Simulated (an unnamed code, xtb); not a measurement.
One start, two levels: Pb2Br2, start arrangement: one intended bridge.

```xyz
4

Pb    -0.7277    -1.7849    -1.4642
Pb     0.1747     0.1279     0.5492
Br     0.9600     0.6653     3.0429
Br    -0.4071     0.9916    -2.1282
```
Charge 0, spin multiplicity 1.

With GFN2-xTB as run in xtb the first stationary point (very flat minimum (lowest mode 6 cm⁻¹; its symmetry is not resolved)) lies 23.9 kcal/mol below the start; the atoms rearrange to a network that is a trans-bent chain Br–Pb–Pb–Br; point group C2h.

Problem. What does PBE0-D3(BJ)/def2-TZVP with def2 ECPs, restricted in the unnamed code give from the same start?

Solution. A different structure: the first stationary point (minimum) lies 47.3 kcal/mol below the start; the atoms rearrange to a network that is three-dimensional, 5 bonds (2 Br with 2 neighbours, 2 Pb with 3 neighbours); point group C2v.
Distances (Å): Pb1–Pb2 2.980, Pb1–Br3 2.846, Pb1–Br4 2.845, Pb2–Br3 2.845, Pb2–Br4 2.845; angles (°): Pb2–Pb1–Br3 58.4, Pb2–Pb1–Br4 58.4, Br3–Pb1–Br4 82.3, Pb1–Pb2–Br3 58.4, Pb1–Pb2–Br4 58.4, Br3–Pb2–Br4 82.3, Pb1–Br3–Pb2 63.1, Pb1–Br4–Pb2 63.2. Spin–orbit coupling is left out, which matters for heavy atoms.
PBE0-D3(BJ): The run left the plane of its flat start without a push: numerical noise or an electronic solution of lower symmetry broke it. Bonds are judged by distance (1.2 times the sum of covalent radii, 1.32 for bridging hydrogen, 1.5 where pieces are held stiffly; atoms across a flat four-ring of two O, N, S or halogen bridges, and doubly bridged s-block atoms, are not joined).
